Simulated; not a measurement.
Fm85+, configuration [Ne] 3s2 3p3.

All-electron calculation, scalar-relativistic Kohn-Sham, LB94 model potential, spin-polarised, spherical densities, finite nucleus; open shells are filled with parallel spins first (spin-orbit coupling, left out, can overturn this in heavy ions); Fermi nuclear charge, rms radius 5.89 fm (estimated from 0.836 A^(1/3) + 0.57 fm). Program: a radial shooting solver on a logarithmic mesh with Libxc functionals.

Energy parts (eV):
kinetic: 869174.78
electron-nucleus: -1579148.72
Hartree: 48165.84
(The LB94 potential has no energy functional, so no total or exchange-correlation energy is given.)

Orbitals (lengths in bohr, moments of r in powers of bohr; r(90%) holds 90 % of the orbital's charge):
| orbital | occ. | eigenvalue (eV) | <r^2> | r(90%) | <r^4> |
|---|---|---|---|---|---|
| 1s up | 1 | -151498.2 | 0.0002042 | 0.0224 | 1.229e-07 |
| 1s down | 1 | -151497.3 | 0.0002041 | 0.0224 | 1.229e-07 |
| 2s up | 1 | -35878.44 | 0.002962 | 0.0780 | 0.00001542 |
| 2s down | 1 | -35871.04 | 0.002965 | 0.0781 | 0.00001545 |
| 2p up | 3 | -30473.75 | 0.002759 | 0.0776 | 0.00001510 |
| 2p down | 3 | -30462.68 | 0.002762 | 0.0777 | 0.00001513 |
| 3s up | 1 | -14360.35 | 0.01721 | 0.179 | 0.0004382 |
| 3s down | 1 | -14335.11 | 0.01717 | 0.179 | 0.0004366 |
| 3p up | 3 | -12820.37 | 0.01838 | 0.187 | 0.0005143 |
| 3p down | 0 | -12794.06 | 0.01834 | 0.187 | 0.0005125 |

The highest occupied level is 3p up at -12820.4 eV. Spin moment in Bohr magnetons: 3. The electron density at the nucleus is 1.365e+07 e/bohr^3 (large components only). Summed over all electrons, <r^2> = 0.1124 bohr^2, which gives a Langevin (diamagnetic) susceptibility term of -0.089 x 10^-6 cm^3/mol. The density falls to 0.001 e/bohr^3 at r = 0.41 bohr. For comparison, the ionisation energy in NIST's Atomic Spectra Database is 12390 eV (theoretical). In exact Kohn-Sham theory the highest level is minus the ionisation energy, but local and semilocal functionals leave it too shallow, through self-interaction and a potential that decays too fast; potentials with the right tail come closer. The spin density at the nucleus is -796 e/bohr^3 (1s -755, 2s 1461, 3s -1502).

Timing: the calculation behind this took 0.11 s of wall time on one thread (processor not recorded).
